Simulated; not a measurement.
Question: Valence configurations of Ds I (all share [Rn]). Method: scalar-relativistic Kohn-Sham, LDA (Slater exchange, Perdew-Wang correlation), spin-polarised, spherical densities, finite nucleus; open shells are filled with parallel spins first (spin-orbit coupling, left out, can overturn this in heavy ions); Fermi nuclear charge, rms radius 6.05 fm (estimated from 0.836 A^(1/3) + 0.57 fm); computed with a radial shooting solver on a logarithmic mesh with Libxc functionals. Order these by energy: 5f12 6d10 7s1 7p1; 5f14 6d9 7s1; 5f13 6d9 7s2; 5f14 6d8 7s1 7p1; 5f14 6d7 7s1 7p2; 5f12 6d8 7s1 7p3; 5f13 6d9 7s1 7p1; 5f13 6d10 7p1; 5f14 6d10; 5f14 6d9 7p1.

Answer: From the lowest, in eV above it: 5f14 6d9 7s1 0.000; 5f14 6d10 2.880; 5f14 6d8 7s1 7p1 4.912; 5f14 6d9 7p1 7.675; 5f14 6d7 7s1 7p2 11.009; 5f13 6d9 7s2 51.215; 5f13 6d9 7s1 7p1 58.728; 5f13 6d10 7p1 60.455; 5f12 6d10 7s1 7p1 117.26; 5f12 6d8 7s1 7p3 136.08. A standard periodic table (an extrapolation for this element) lists [Rn] 5f14 6d9 7s1 as the ground configuration; this level of theory agrees among the configurations tried. The energies are those of spherical high-spin densities, not of single terms.

Cost: 10 timed runs behind this needed 0.44 to 0.49 s of wall time each (median 0.48 s), on one thread (processor not recorded).
